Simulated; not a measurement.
Species: Np77+. Configuration: [Ne] 3s2 3p4. All-electron calculation, Dirac Kohn-Sham, exchange-only PBE, spin-unpolarised, spherical densities, finite nucleus; open shells fill j = l - 1/2 first; Fermi nuclear charge, rms radius 5.7436 fm. Program: a radial shooting solver on a logarithmic mesh with Libxc functionals.

Normalised radial functions P(r) = r R(r) (large component), r in bohr:

r,2s1/2,3p3/2
0.001142,1.2980,0.0173
0.001267,1.3816,0.0209
0.001417,1.4747,0.0256
0.001572,1.5638,0.0309
0.001759,1.6617,0.0378
0.001952,1.7536,0.0455
0.002165,1.8456,0.0548
0.002422,1.9433,0.0668
0.002688,2.0312,0.0802
0.003006,2.1209,0.0975
0.003336,2.1971,0.1168
0.003701,2.2642,0.1395
0.00414,2.3228,0.1687
0.004593,2.3611,0.2007
0.005138,2.3808,0.2414
0.005701,2.3747,0.2857
0.006326,2.3405,0.3372
0.007075,2.2671,0.4014
0.007851,2.1598,0.4701
0.008781,1.9967,0.5546
0.009744,1.7964,0.6434
0.0109,1.5239,0.7503
0.01209,1.2153,0.8600
0.01342,0.8523,0.9788
0.01501,0.4016,1.1152
0.01665,-0.0682,1.2471
0.01863,-0.6213,1.3903
0.02067,-1.1672,1.5190
0.02293,-1.7294,1.6365
0.02565,-2.3320,1.7409
0.02846,-2.8657,1.8065
0.03184,-3.3841,1.8300
0.03533,-3.7862,1.7949
0.03951,-4.1060,1.6816
0.04384,-4.2763,1.4949
0.04865,-4.3108,1.2220
0.05441,-4.1910,0.8292
0.06038,-3.9407,0.3777
0.06753,-3.5426,-0.1855
0.07494,-3.0837,-0.7544
0.08315,-2.5756,-1.3330
0.093,-2.0179,-1.9195
0.1032,-1.5292,-2.3826
0.1154,-1.0682,-2.7437
0.1281,-0.7199,-2.9164
0.1421,-0.4545,-2.9161
0.159,-0.2555,-2.7289
0.1764,-0.1378,-2.4112
0.1973,-0.0641,-1.9685
0.2189,-0.0285,-1.5226
0.2448,-0.0105,-1.0665
0.2717,-0.0037,-0.7071
0.3015,-0.0011,-0.4307
0.3372,-0.0003,-0.2275
0.3741,-0.0001,-0.1131
0.4185,0.0000,-0.0469
0.4643,0.0000,-0.0182

2s1/2: eigenvalue -29112 eV, 1 radial node at r = 0.0164 bohr, <r> = 0.0551 bohr, 90 % of the charge inside 0.0871 bohr. 3p3/2: eigenvalue -10231.8 eV, 1 radial node at r = 0.0652 bohr, <r> = 0.142 bohr, 90 % of the charge inside 0.211 bohr.

The calculation behind this took 0.05 s of wall time on one thread (processor not recorded).
